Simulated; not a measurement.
All-electron atom: Br12+ in [Ne] 3s2 3p4 3d5 4s2 (not the ground configuration). All-electron calculation, scalar-relativistic Kohn-Sham, BLYP, spin-polarised, spherical densities, point nucleus; open shells are filled with parallel spins first. Program: a radial shooting solver on a logarithmic mesh with Libxc functionals.

Local quantities along the radius. ELF = 1/(1 + alpha^2) is the electron localisation function; alpha = (tau - tau_W)/tau_unif compares the Pauli kinetic energy density with that of the uniform gas (summed over spins). tau is taken from the large components.

```
   r/bohr * ELF (the largest magnitude, 1, reaches the edge; | marks zero)
  0.00303 |                                                      *
 0.003883 |                                                      *
 0.004976 |                                                      *
 0.006377 |                                                      *
 0.008171 |                                                      *
  0.01047 |                                                      *
  0.01342 |                                                      *
   0.0172 |                                                      *
  0.02221 |                                                     *
  0.02846 |                                                   *
  0.03648 |                                             *
  0.04674 |                             *
   0.0599 |                *
  0.07676 |                 *
  0.09836 |                               *
    0.126 |                                          *
   0.1615 |                                          *
    0.207 |                              *
   0.2652 |              *
   0.3399 |                       *
   0.4356 |                                        *
   0.5582 |                                        *
   0.7153 |                     *
   0.9166 |         *
    1.175 |                            *
    1.505 |                                                  *
    1.929 |                                                     *
    2.472 |                                                      *
    3.167 |                                                     *
```

On this mesh the ELF has minima near r = 0.068, 0.27, 0.92 bohr, which separate the shells, and maxima near 0.14 (0.80), 0.50 (0.78), 2.5 (0.99).

Self-consistent cycle (total energy in hartree, residual of the potential): 1: -2512.612677, 2e+01; 2: -2520.946366, 1e+01; 3: -2526.385077, 4e-01; 4: -2526.400843, 2e-01; 5: -2526.399904, 1e-02; 6: -2526.399911, 2e-03; 7: -2526.399917, 3e-04; 8: -2526.399918, 1e-05; 9: -2526.399918, 5e-06; 10: -2526.399918, 2e-06; 11: -2526.399918, 1e-06; 12: -2526.399918, 2e-08; 13: -2526.399918, 3e-09.

Run time: the calculation behind this needed 0.22 s on one thread (processor not recorded).
